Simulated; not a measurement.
`F[Si]1([SiH3])CC1` + `FC(F)(F)S` → `FC(F)(F)S[SiH3]` + `F[SiH]1CC1` at 400 K and 1 bar (cleavage of the Si–Si bond).

Gas-phase electronic energies from the program, PBE0-D4/def2-TZVP geometries. CBS: MP2 limit from def2 TZ/QZ plus the TZ coupled-cluster correction, frozen cores. One conformer a species, not always the lowest.

```json
{"species": "`F[Si]1([SiH3])CC1`", "CCSD(T)/CBS energy (Eh)": "-758.28851", "H − E (kJ/mol)": "250.3", "S (J/(mol·K))": "396.1"}
{"species": "`FC(F)(F)S`", "CCSD(T)/CBS energy (Eh)": "-735.79424", "H − E (kJ/mol)": "86.2", "S (J/(mol·K))": "330.1"}
{"species": "`FC(F)(F)S[SiH3]`", "CCSD(T)/CBS energy (Eh)": "-1026.09494", "H − E (kJ/mol)": "142.2", "S (J/(mol·K))": "405.7"}
{"species": "`F[SiH]1CC1`", "CCSD(T)/CBS energy (Eh)": "-468.00632", "H − E (kJ/mol)": "194.0", "S (J/(mol·K))": "320.6"}
```

H − E and S are ideal-gas, rigid-rotor, harmonic terms from PBE0-D4/def2-TZVP, for one conformer and one mirror image of each species. 1 Eh = 2625.50 kJ/mol, R = 8.31446 J/(mol·K).

By hand: ΔE, ΔH, ΔS and ΔG.

ΔE = (-1026.09494) + (-468.00632) − (-758.28851) − (-735.79424) = -0.01851 Eh = -48.6 kJ/mol. Δ(H − E) = 142.2 + 194.0 − 250.3 − 86.2 = -0.3, so ΔH = -48.9 kJ/mol. ΔS = 405.7 + 320.6 − 396.1 − 330.1 = 0.1 J/(mol·K). ΔG = -48.9 − 400 × (0.1)/1000 = -48.9 kJ/mol.

By hand: the equilibrium constant, and the temperature at which ΔG would vanish if ΔH and ΔS stayed fixed.

log₁₀ K = −ΔG/(RT ln 10) = 6.4. ΔH and −TΔS have one sign here, so there is no such temperature. One of them is within its doubt of zero, so this could turn.

The number of gas molecules stays the same, so ΔS is small and ΔH decides. A doubt of 5 kJ/mol in ΔE shifts log₁₀ K by 0.7 here. Other conformers and mirror images would add mixing entropy, several J/(mol·K) or more a flexible species. Modes under 60 cm⁻¹, often nearly free rotors, make the harmonic entropy too high. These are equilibria of isolated gas molecules and say nothing of rates. Largest T1 diagnostic: 0.012 (customary marks: 0.02 for closed shells, 0.045 for open ones).

Wall times of runs on species here (6 to 12 atoms): PBE0-D4/def2-TZVP relaxation (4 runs), 13 to 42 s each; PBE0-D4/def2-TZVP vibrational analysis (4 runs), 49 s to 3.7 min each. They ran on 2 to 4 threads of various Arm Neoverse and Intel Xeon processors (where recorded). Some hosts were shared, and the program was a development build.
